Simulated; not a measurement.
A set of 12 reactions (redistribution), with CCSD(T)/CBS values in kJ/mol:

```csv
reaction,ΔE
`O[Si]([SiH3])(S)Cl` + `CO[Si](O)([SiH3])Br` → `O[Si]([SiH3])([SiH3])S` + `CO[Si](O)(Cl)Br`,2.8
`F[Si](S)(Cl)Cl` + `C[O][Sc]([NH2])[OH]` → `CO[Si](F)(S)Cl` + `[NH2][Sc]([OH])[Cl]`,-67.3
`C[NH][SnH]([F])[Cl]` + `C[S][In]([F])[F]` → `C[S][SnH]([F])[Cl]` + `C[NH][In]([F])[F]`,17.6
`NB(F)Cl` + `C[SiH](F)[SiH2]F` → `FB(F)Cl` + `C[SiH](F)[SiH2]N`,64.5
`[F][Ge]([Cl])([Cl])[Cl]` + `[SeH]C1O[SiH2]1` → `[Cl][Ge]([Cl])([Cl])[SeH]` + `FC1O[SiH2]1`,24.0
`F[SiH2][AlH][GeH3]` + `CN(C)N[SiH3]` → `F[SiH2][AlH][NH][SiH3]` + `C[N](C)[GeH3]`,-236.1
`CO[Si](F)(F)S` + `C[CH2][Ga]([OH])[F]` → `CO[Si](O)(F)F` + `C[CH2][Ga]([F])[SH]`,-94.5
`[SiH3]O[SiH2]BS` + `[SiH3]NP` → `PBS` + `[SiH3]N[SiH2]O[SiH3]`,-124.6
`[F][Al]([SiH3])[SH]` + `N[SiH2]N` → `[NH2][Al]([F])[SH]` + `N[SiH2][SiH3]`,-13.2
`C[O][Sc]([OH])[Cl]` + `N[SiH2][SnH3]` → `[NH2][Sc]([OH])[Cl]` + `CO[SiH2][SnH3]`,35.0
`Cl[SiH2][O][GeH3]` + `[F][InH][Cl]` → `F[SiH2][O][GeH3]` + `[Cl][InH][Cl]`,-99.7
`B[SiH2]C#N` + `C[SiH2]P` → `N#C[SiH2]P` + `B[SiH2]C`,7.5
```

Isolated molecules relaxed with PBE0-D4/def2-TZVP; ΔE leaves out vibrations. CCSD(T)/CBS is the MP2 limit (def2-TZVPP, def2-QZVPP) plus CCSD(T) − MP2 in def2-TZVPP, frozen cores. This one scheme is used for every species. DFT in def2-TZVPP. B3LYP here is the variant with VWN-RPA as its local correlation; programs differ in this. Elements past krypton have def2 core potentials. For Br, Ga, Ge, In, Sc, Se, Sn outer-core shells are correlated without core-valence functions, which leaves a few kJ/mol of doubt a bond. Scalar relativity is left out up to krypton. Each species was taken in one conformer, which may not be the lowest.

(1) Give the mean, mean absolute and largest difference (level minus CCSD(T)/CBS, kJ/mol) for: PBE-D4, r2SCAN-D4, ωB97X-V, ωB97M-V, PBE, B3LYP, HF/def2-TZVPP, MP2/def2-TZVPP, SCS-MP2/def2-TZVPP, CCSD/def2-TZVPP, CCSD(T)/def2-TZVPP, HF/def2-QZVPP, MP2/CBS(def2), CCSD/CBS(def2). (An estimate is asked.)

The largest T1 diagnostic in the set is 0.016, for `C[NH][In]([F])[F]` (customary mark 0.02).

CCSD(T)/CBS is a level of theory with its own doubt, and the functionals carry their triple-zeta basis error, so these figures describe this set and don't rank the functionals.

Answers

(1) The calculation gave: 
```tsv
level	mean	mean absolute	largest
PBE-D4	4.4	7.7	31.1
r2SCAN-D4	-0.1	3.1	11.2
ωB97X-V	1.6	3.3	11.7
ωB97M-V	0.0	2.4	-6.5
PBE	5.2	8.0	32.9
B3LYP	1.8	3.5	13.8
HF/def2-TZVPP	-4.2	7.8	-26.0
MP2/def2-TZVPP	-1.8	3.7	-17.6
SCS-MP2/def2-TZVPP	-1.1	3.0	-15.1
CCSD/def2-TZVPP	-1.3	2.4	-6.7
CCSD(T)/def2-TZVPP	-0.8	1.9	-4.2
HF/def2-QZVPP	-4.1	7.7	-26.7
MP2/CBS(def2)	-0.9	3.4	-16.4
CCSD/CBS(def2)	-0.5	1.1	-3.2
```

Wall-clock times of runs on species here (4 to 15 atoms): PBE-D4/def2-TZVPP single point (47 runs), 0.9 to 6 s each on 2 to 4 threads, plus one NVIDIA H100 GPU for 5 of the runs; wB97X-V/def2-TZVPP single point (47 runs), 2.3 to 17 s each on 2 to 4 threads, plus one NVIDIA H100 GPU for 5 of the runs; CCSD(T)/def2-QZVPP single point (3 runs), 12 to 27 s each on one NVIDIA H100 GPU, with 2 threads; PBE0-D4/def2-TZVP vibrational analysis (36 runs), 14 s to 7.6 min each on 2 to 4 threads, plus one NVIDIA H100 GPU for one of the runs. They ran on various AMD EPYC, Arm Neoverse and Intel Xeon processors (where recorded). Some hosts and some GPUs were shared, so the times are rough. The program was a development build.
